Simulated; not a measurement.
An input meant for Sn₂Te (charge 0, singlet; atoms displaced at random, 0.08 Å in each coordinate).

```yaml
crystal:
  periodic: [false, false, false]
  atoms:
    - {symbol: Sn, position_ang: [-0.791099, -0.511615, -1.422694]}
    - {symbol: Sn, position_ang: [1.587239, 0.691793, -0.039525]}
    - {symbol: Te, position_ang: [-0.685417, -0.135455, 1.378068]}
basis:
  gaussian: {orbitals: def2-TZVPP}
magnetization: {spin_polarized: true, initial_magnetization: 1}
hamiltonian: {xc: {name: CAM-B3LYP}}
```

```sh
$ dft run in.yaml --threads 4 --pin off --events-out ev --progress --plain --max-ram 3916MiB
```

It prints (some lines left out):

```
Error: a molecule whose nuclei and cores have a total charge of 68 cannot have a net charge of 0 together with 1 unpaired electrons
```

Problem. What is wrong with this run?

Solution. The number of unpaired electrons doesn't fit the electron count. The program refused the input.

The calculation behind this (3 atoms in its input) lasted 0.05 s of wall time on 4 threads of Arm Neoverse V2. The host was shared, and the program was a development build.
